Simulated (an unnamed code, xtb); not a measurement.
One start, two levels: C4H7F (intended: SMILES C/C=C(/C)F), torsions set: H6-C1-C2-C3 = -60 deg, F5-C3-C4-H10 = 60 deg.

```xyz
12

C     -0.2022     1.4770    -1.2234
C      0.2233     0.1777    -0.6105
C     -0.2057    -0.1987     0.6030
C      0.2331    -1.5026     1.1957
F     -1.0473     0.6012     1.3132
H     -1.3068     1.5007    -1.3343
H      0.1247     2.3236    -0.5834
H      0.2607     1.5871    -2.2263
H      0.8953    -0.4669    -1.1713
H     -0.6505    -2.1449     1.3934
H      0.7663    -1.3231     2.1533
H      0.9090    -2.0311     0.4905
```
Charge 0, spin multiplicity 1.

With GFN2-xTB as run in xtb the first stationary point (minimum) lies 4.31 kcal/mol below the start; the intended bonds are there; point group Cs.

Q: What does PBE0-D3(BJ)/def2-TZVP, restricted as run in the unnamed code give from the same start?

A: The same connectivity: the first stationary point (minimum) lies 5.07 kcal/mol below the start; the intended bonds are there; point group Cs.
Distances (Å): C1–C2 1.489, C1–H6 1.090, C1–H7 1.094, C1–H8 1.094, C2–C3 1.324, C2–H9 1.085, C3–C4 1.480, C3–F5 1.352, C4–H10 1.094, C4–H11 1.094, C4–H12 1.089; angles (°): C2–C1–H6 111.4, C2–C1–H7 111.0, C2–C1–H8 111.0, H6–C1–H7 108.2, H6–C1–H8 108.2, H7–C1–H8 106.8, C1–C2–C3 125.5, C1–C2–H9 118.4, C3–C2–H9 116.1, C2–C3–C4 128.5, C2–C3–F5 119.7, C4–C3–F5 111.8, C3–C4–H10 110.5, C3–C4–H11 110.5 (the first ones only).  Bonds are judged by distance (1.2 times the sum of covalent radii, 1.32 for bridging hydrogen, 1.5 where pieces are held stiffly; atoms across a flat four-ring of two O, N, S or halogen bridges, and doubly bridged s-block atoms, are not joined).
